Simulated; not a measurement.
## Nudged elastic band run: ClF₂H₃O₂Ti

input.yaml

```yaml
crystal:
  periodic: [false, false, false]
  atoms:
    - { symbol: Ti, position_ang: [0.029726, -0.030393, 0.064271] }
    - { symbol: Cl, position_ang: [-0.231065, 0.366371, 2.266127] }
    - { symbol: F, position_ang: [1.581695, 0.334044, -0.604685] }
    - { symbol: O, position_ang: [-0.931999, 1.26607, -0.566415] }
    - { symbol: H, position_ang: [-1.820954, 1.56914, -0.731756] }
    - { symbol: F, position_ang: [-0.84871, -1.38898, -0.61987] }
    - { symbol: O, position_ang: [1.116771, -1.844628, 0.908019] }
    - { symbol: H, position_ang: [0.643499, -2.635677, 0.645844] }
    - { symbol: H, position_ang: [1.128438, -1.821245, 1.866367] }
basis:
  gaussian: { orbitals: def2-SVP }
hamiltonian:
  xc: { name: BHLYP }
  dispersion: d4
neb:
  order_check: false
  images: 5
  f_tol: 0.03
  max_iterations: 60
  final_atoms:
    - { symbol: Ti, position_ang: [0.18287764, -0.53721406, -0.74246871] }
    - { symbol: Cl, position_ang: [-0.53695088, 0.29051146, 3.01000731] }
    - { symbol: F, position_ang: [1.58421518, -0.02197475, -1.630529] }
    - { symbol: O, position_ang: [-0.71978189, 0.82791304, -0.15533968] }
    - { symbol: H, position_ang: [-0.9527256, 1.1229194, 0.72976242] }
    - { symbol: F, position_ang: [-0.79306284, -1.52835112, -1.78299575] }
    - { symbol: O, position_ang: [0.6819699, -1.46980418, 0.6967408] }
    - { symbol: H, position_ang: [1.16856082, -2.27949682, 0.83907065] }
    - { symbol: H, position_ang: [0.05229867, -0.58980098, 2.26365396] }
  initial_path:
    images:
      - { positions_ang: [[0.029726, -0.030393, 0.064271], [-0.231065, 0.366371, 2.266127], [1.581695, 0.334044, -0.604685], [-0.931999, 1.26607, -0.566415], [-1.820954, 1.56914, -0.731756], [-0.84871, -1.38898, -0.61987], [1.116771, -1.844628, 0.908019], [0.643499, -2.635677, 0.645844], [1.128438, -1.821245, 1.866367]] }
      - { positions_ang: [[0.01868361, -0.0185955, 0.04528434], [-0.1581234, 0.23123311, 2.41973136], [1.62919223, 0.23327456, -0.60183144], [-0.92832395, 1.36835761, -0.58086565], [-1.83921353, 1.49159701, -0.76751366], [-0.84867239, -1.42151703, -0.62293805], [1.13459931, -1.81448327, 0.83292343], [0.63311217, -2.62052244, 0.62485227], [1.02614695, -1.63464206, 1.87825939]] }
      - { positions_ang: [[0.00764121, -0.006798, 0.02629769], [-0.08518179, 0.09609521, 2.57333572], [1.67668945, 0.13250513, -0.59897788], [-0.92464889, 1.47064522, -0.5953163], [-1.85747306, 1.41405403, -0.80327132], [-0.84863479, -1.45405406, -0.62600609], [1.15242762, -1.78433853, 0.75782785], [0.62272534, -2.60536789, 0.60386055], [0.9238559, -1.44803912, 1.89015178]] }
      - { positions_ang: [[-0.00340118, 0.00499951, 0.00731103], [-0.01224019, -0.03904268, 2.72694008], [1.72418668, 0.03173569, -0.59612432], [-0.92097384, 1.57293283, -0.60976695], [-1.87573259, 1.33651104, -0.83902898], [-0.84859718, -1.48659109, -0.62907414], [1.17025593, -1.7541938, 0.68273228], [0.61233851, -2.59021333, 0.58286882], [0.82156485, -1.26143618, 1.90204417]] }
      - { positions_ang: [[0.05869176, -0.17573835, -0.24261555], [-0.18714375, 0.0708087, 2.82129582], [1.67752951, 0.01383221, -0.94092588], [-0.85390985, 1.3245929, -0.4582912], [-1.56806359, 1.26531383, -0.31609851], [-0.83008573, -1.5005111, -1.01371468], [1.00749392, -1.65939726, 0.68740179], [0.79774595, -2.48664116, 0.66826943], [0.56514279, -1.03755778, 2.02258077]] }
      - { positions_ang: [[0.1207847, -0.3564762, -0.49254213], [-0.36204732, 0.18066008, 2.91565157], [1.63087235, -0.00407127, -1.28572744], [-0.78684587, 1.07625297, -0.30681544], [-1.26039459, 1.19411661, 0.20683195], [-0.81157429, -1.51443111, -1.39835521], [0.84473191, -1.56460072, 0.69207129], [0.98315338, -2.38306899, 0.75367004], [0.30872073, -0.81367938, 2.14311736]] }
      - { positions_ang: [[0.18287764, -0.53721406, -0.74246871], [-0.53695088, 0.29051146, 3.01000731], [1.58421518, -0.02197475, -1.630529], [-0.71978189, 0.82791304, -0.15533968], [-0.9527256, 1.1229194, 0.72976242], [-0.79306284, -1.52835112, -1.78299575], [0.6819699, -1.46980418, 0.6967408], [1.16856082, -2.27949682, 0.83907065], [0.05229867, -0.58980098, 2.26365396]] }
```

Run as:

```bash
$ dft run input.yaml --threads 4 --pin off --max-ram 5120MiB --backend cpu --events-out ev --progress --plain --runs-dir out
```

Output, in part (warnings, iteration lines, the closing report on the highest movable image, with atoms numbered from 0):

```
NEB end point (image 0): max|allowed force component| = 2.507e-2 eV/Å (the criterion of neb.relax_end_points is 1.000e-2)
NEB end point (image 6): max|allowed force component| = 2.641e-2 eV/Å (the criterion of neb.relax_end_points is 1.000e-2)
NEB iter   1: max|band force component| = 2.902e1 eV/Å  barrier→ = 5.6097 eV  barrier← = 5.1051 eV  Δτ_max = 0.2000 Å  (236 SCF iters)
NEB iter   2: max|band force component| = 3.897e0 eV/Å  barrier→ = 2.7439 eV  barrier← = 2.2393 eV  Δτ_max = 0.2000 Å  (213 SCF iters)
NEB iter   3: max|band force component| = 2.926e0 eV/Å  barrier→ = 1.5164 eV  barrier← = 1.0118 eV  Δτ_max = 0.1966 Å  (194 SCF iters)
NEB iter   4: max|band force component| = 1.779e0 eV/Å  barrier→ = 1.2768 eV  barrier← = 0.7721 eV  Δτ_max = 0.1985 Å  (191 SCF iters)
NEB iter   5: max|band force component| = 9.505e-1 eV/Å  barrier→ = 1.1477 eV  barrier← = 0.6430 eV  Δτ_max = 0.1967 Å  (188 SCF iters)
NEB iter   6: max|band force component| = 7.125e-1 eV/Å  barrier→ = 1.0542 eV  barrier← = 0.5495 eV  Δτ_max = 0.1992 Å  (183 SCF iters)
NEB iter   7: max|band force component| = 5.548e-1 eV/Å  barrier→ = 0.9796 eV  barrier← = 0.4749 eV  Δτ_max = 0.1980 Å  (186 SCF iters)
NEB iter   8: max|band force component| = 4.177e-1 eV/Å  barrier→ = 0.8113 eV  barrier← = 0.3066 eV  CI = image 4  Δτ_max = 0.1998 Å  (194 SCF iters)
NEB iter   9: max|band force component| = 6.028e-1 eV/Å  barrier→ = 0.9708 eV  barrier← = 0.4662 eV  CI = image 4  Δτ_max = 0.1436 Å  (188 SCF iters)
NEB iter  10: max|band force component| = 7.010e-1 eV/Å  barrier→ = 1.1485 eV  barrier← = 0.6439 eV  CI = image 4  Δτ_max = 0.0722 Å  (184 SCF iters)
NEB iter  11: max|band force component| = 6.242e-1 eV/Å  barrier→ = 1.1304 eV  barrier← = 0.6258 eV  CI = image 4  Δτ_max = 0.0719 Å  (184 SCF iters)
NEB iter  12: max|band force component| = 5.775e-1 eV/Å  barrier→ = 1.1061 eV  barrier← = 0.6015 eV  CI = image 4  Δτ_max = 0.1439 Å  (183 SCF iters)
NEB iter  13: max|band force component| = 4.428e-1 eV/Å  barrier→ = 1.0604 eV  barrier← = 0.5557 eV  CI = image 4  Δτ_max = 0.1999 Å  (183 SCF iters)
NEB iter  14: max|band force component| = 3.357e-1 eV/Å  barrier→ = 0.9971 eV  barrier← = 0.4925 eV  CI = image 4  Δτ_max = 0.1999 Å  (182 SCF iters)
NEB iter  15: max|band force component| = 4.081e-1 eV/Å  barrier→ = 0.9478 eV  barrier← = 0.4432 eV  CI = image 4  Δτ_max = 0.1000 Å  (187 SCF iters)
NEB iter  16: max|band force component| = 2.884e-1 eV/Å  barrier→ = 0.9308 eV  barrier← = 0.4261 eV  CI = image 4  Δτ_max = 0.1011 Å  (183 SCF iters)
NEB iter  17: max|band force component| = 2.168e-1 eV/Å  barrier→ = 0.9195 eV  barrier← = 0.4148 eV  CI = image 4  Δτ_max = 0.1034 Å  (182 SCF iters)
NEB iter  18: max|band force component| = 6.457e-1 eV/Å  barrier→ = 0.9182 eV  barrier← = 0.4136 eV  CI = image 4  Δτ_max = 0.0506 Å  (185 SCF iters)
NEB iter  19: max|band force component| = 2.733e-1 eV/Å  barrier→ = 0.9174 eV  barrier← = 0.4128 eV  CI = image 4  Δτ_max = 0.0992 Å  (188 SCF iters)
NEB iter  20: max|band force component| = 1.043e-1 eV/Å  barrier→ = 0.9169 eV  barrier← = 0.4122 eV  CI = image 4  Δτ_max = 0.0383 Å  (189 SCF iters)
NEB iter  21: max|band force component| = 5.434e-2 eV/Å  barrier→ = 0.9166 eV  barrier← = 0.4120 eV  CI = image 4  Δτ_max = 0.0354 Å  (191 SCF iters)
NEB iter  22: max|band force component| = 2.849e-2 eV/Å  barrier→ = 0.9164 eV  barrier← = 0.4118 eV  CI = image 4  Δτ_max = 0.0000 Å  (360 SCF iters)
Total energy: -45201.74204923 eV, -1661.1333814680 hartree
Atom 0 at     0.166423    -0.368347    -0.365470 Å, force     0.001301     0.004784    -0.002006 eV/Å
Atom 1 at     0.515046     0.528590     2.261393 Å, force     0.000947    -0.000049     0.001059 eV/Å
Atom 2 at     1.600216     0.490067    -0.795602 Å, force    -0.003051    -0.002308     0.002434 eV/Å
Atom 3 at    -1.251733     0.638881    -0.307974 Å, force    -0.001432    -0.004902     0.003797 eV/Å
Atom 4 at    -1.488178     1.272782     0.370215 Å, force     0.001041     0.003192    -0.003188 eV/Å
Atom 5 at    -0.107618    -1.414085    -1.709183 Å, force    -0.000001    -0.002267    -0.002379 eV/Å
Atom 6 at     0.351384    -1.730424     0.949469 Å, force     0.008083     0.002081     0.008258 eV/Å
Atom 7 at     0.404779    -2.684952     0.929887 Å, force    -0.004519    -0.000898    -0.006292 eV/Å
Atom 8 at     0.477082    -0.917809     1.895169 Å, force    -0.002368     0.000366    -0.001684 eV/Å
Dipole moment:    -0.231781    -0.460917     0.217383 e Å
```

It converged. A vibrational analysis at the climbing image gives one clearly imaginary mode, 940i cm⁻¹: a first-order saddle point. The orbitals stay closed-shell, which can raise the energy where a bond breaks towards radicals; this wasn't checked here.

Final band (atoms are numbered from 1 in the order of the input):

| image | path coordinate (Å) | energy (eV) | Ti1–Cl2 (Å) | O7–H9 (Å) | Cl2–H9 (Å) |
| --- | --- | --- | --- | --- | --- |
| 0 | 0.00 | 0.00 | 2.25 | 0.96 | 2.61 |
| 1 | 0.85 | 0.02 | 2.28 | 0.96 | 2.54 |
| 2 | 1.70 | 0.11 | 2.31 | 0.96 | 2.52 |
| 3 | 2.56 | 0.22 | 2.39 | 0.97 | 2.21 |
| 4 | 3.41 | 0.92 | 2.80 | 1.25 | 1.49 |
| 5 | 4.73 | 0.53 | 3.71 | 1.88 | 1.30 |
| 6 | 6.06 | 0.50 | 3.91 | 1.90 | 1.30 |

Run time: 4.7 min on 4 threads of Arm Neoverse V1 (shared host), peak memory 0.35 GiB.
